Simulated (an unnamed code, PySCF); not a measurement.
Molecule: AlCl, net charge 0, triplet state. 
Coordinates optimised at B3LYP-D3(BJ)/def2-TZVP (unnamed code):
```
Al
Cl 1 2.1255
```
Charge 0, spin multiplicity 3.

Wanted: vertical ionisation energy (to the doublet state of charge +1; each state is the SCF solution reached for its spin), in eV. Cores are frozen in MP2, double hybrids, RPA and coupled cluster. Open shells: UHF or UKS. Spin-orbit coupling is left out. No relativistic terms. CBS(X,Y): correlation extrapolated as X^-3; Hartree-Fock from the larger set. [CCSD(T)-MP2]/basis is that difference in the basis named.

```
level                                                                      program  vertical ionisation energy (eV)  minus last row
-------------------------------------------------------------------------  -------  -------------------------------  --------------
HF/def2-TZVPPD                                                             unnamed                             6.20           -0.18
PBE/def2-TZVPD                                                             unnamed                             6.32           -0.06
r2SCAN/def2-TZVPD                                                          unnamed                             6.44            0.06
M06-2X/def2-TZVPD                                                            PySCF                             6.20           -0.18
B2PLYP/def2-TZVPD                                                          unnamed                             6.20           -0.18
MP2/CBS(def2-TZVPPD,def2-QZVPPD)                                           unnamed                             6.33           -0.05
RI-MP2/def2-TZVPPD                                                         unnamed                             6.28           -0.10
RI-MP2/CBS(aug-cc-pV(T+d)Z,aug-cc-pV(Q+d)Z)                                unnamed                             6.33           -0.05
RI-MP2/CBS(def2-TZVPPD,def2-QZVPPD)                                        unnamed                             6.33           -0.05
SCS-MP2/aug-cc-pV(T+d)Z                                                    unnamed                             6.22           -0.16
SCS-MP2/def2-TZVPPD                                                        unnamed                             6.21           -0.17
CCSD/aug-cc-pV(T+d)Z                                                       unnamed                             6.34           -0.04
CCSD(T)/aug-cc-pV(D+d)Z                                                    unnamed                             6.28           -0.10
RI-MP2/CBS(aug-cc-pV(T+d)Z,aug-cc-pV(Q+d)Z)+[CCSD(T)-MP2]/aug-cc-pV(T+d)Z  unnamed                             6.36           -0.02
CCSD(T)/CBS(aug-cc-pV(T+d)Z,aug-cc-pV(Q+d)Z)                               unnamed                             6.38            0.00
```

For comparison, minus the highest occupied orbital energy (PySCF): 4.13 eV at MN15/def2-TZVPD, 3.99 eV at B3LYP/def2-TZVPD, 3.45 eV at TPSS/def2-TZVPD.
